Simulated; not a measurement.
Harmonic frequencies (cm⁻¹) at PBE0-D4/def2-TZVP from the program: 118, 145, 206, 439, 480, 551, 566, 652, 671, 712, 728, 807, 835, 876, 885, 930, 970, 1057, 1096, 1283, 2133, 2138, 2155, 2249, 2273, 3093, 3595.

Problem. Which molecule is it?
A. `[SiH3][CH]1[NH][GeH2]1`
B. `[SiH3]/N=[CH]\[GeH3]`
C. `[GeH3][CH]1N[SiH2]1`
D. `C1[NH][GeH2][SiH2]1`

Solution. C.

Wall-clock times of runs on species here: PBE0-D4/def2-TZVP vibrational analysis (4 runs), 2.2 to 6.3 min each. They ran on 4 threads of Arm Neoverse V2 (where recorded). Some shared hosts; development build.
